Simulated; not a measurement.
Species: Md II. Configuration: [Rn] 5f13 7s1. Calculated with a radial shooting solver on a logarithmic mesh with Libxc functionals: scalar-relativistic Kohn-Sham, TASK exchange with Perdew-Wang LDA correlation, spin-polarised, spherical densities, finite nucleus; open shells are filled with parallel spins first (spin-orbit coupling, left out, can overturn this in heavy ions); meta-GGA in the generalised Kohn-Sham scheme; Fermi nuclear charge, rms radius 5.89 fm (estimated from 0.836 A^(1/3) + 0.57 fm).

Normalised radial functions P(r) = r R(r), r in bohr:

r	5f down	7s up
0.001533	0.0000	0.0367
0.002498	0.0000	0.0443
0.004037	0.0000	0.0481
0.006576	0.0001	0.0413
0.01063	0.0003	0.0160
0.01731	0.0017	-0.0300
0.02798	0.0087	-0.0687
0.04558	0.0390	-0.0360
0.07366	0.1391	0.0726
0.12	0.3644	0.0575
0.1939	0.5572	-0.1242
0.3159	0.2265	0.0271
0.5146	-0.6493	0.1574
0.8317	-1.0449	-0.2386
1.355	-0.6987	-0.0997
2.19	-0.2784	0.4597
3.567	-0.0662	0.5845
5.765	-0.0095	0.2298
9.391	-0.0004	0.0205

5f down: eigenvalue -11.638 eV, 1 radial node at r = 0.363 bohr, <r> = 1.07 bohr, 90 % of the charge inside 1.72 bohr. 7s up: eigenvalue -10.133 eV, 6 radial nodes at r = 0.0128, 0.0542, 0.140, 0.304, 0.634, 1.47 bohr, <r> = 3.48 bohr, 90 % of the charge inside 5.05 bohr.

Empty levels of this run are not shown, since the potential may be unsettled where no density lies.

The calculation behind this took 0.86 s on one thread (processor not recorded).
